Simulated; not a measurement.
Reaction (substitution at a C–B bond): `CBB(C)F` + `[NH2][SnH2][OH]` → `C[NH][SnH2][OH]` + `BB(C)F`

Calculated with an electronic-structure code (gas phase, PBE0-D4/def2-TZVP geometries, no zero-point term in ΔE). CBS: MP2 limit from def2 TZ/QZ plus the TZ coupled-cluster correction, frozen cores. DFT in def2-TZVPP. B3LYP here is the variant with VWN-RPA as its local correlation; programs differ in this. def2 core potentials past Kr. For Sn outer-core shells are correlated without core-valence functions, which leaves a few kJ/mol of doubt a bond. One conformer a species, not always the lowest.

| level | ΔE (eV) |
| --- | --- |
| PBE0-D4 | 0.91 |
| B3LYP-D4 | 0.86 |
| ωB97X-V | 0.85 |
| ωB97M-V | 0.90 |
| MP2/def2-TZVPP | 0.88 |
| CCSD(T)/def2-TZVPP | 0.86 |
| MP2/def2-QZVPP | 0.89 |
| HF/CBS(def2) | 0.80 |

(1) What does CCSD(T)/CBS give? (Best estimate.)

Largest T1 diagnostic among the species: 0.013.

Answers

(1) Computed: +0.88 eV. The listed levels differ from it by 0.03, -0.02, -0.03, 0.02, 0.00, -0.02, 0.01, -0.08 eV.

In def2-TZVPP, CCSD(T) changes the Hartree–Fock value by +0.06 eV (the triples alone add +0.00 eV) and MP2 changes it by +0.08 eV.

CCSD(T)/CBS has its own doubt, a few kJ/mol and more with outer-core shells, so smaller differences from it don't rank the levels.

Wall times of runs on species here (8 to 12 atoms): PBE0-D4/def2-TZVPP single point (4 runs), 1.9 to 2.6 s each; CCSD(T)/def2-TZVPP single point (4 runs), 40 s to 3 min each. They ran on 2 to 4 threads of various AMD EPYC and Arm Neoverse processors. The hosts were shared, so the times are rough. The program was a development build.
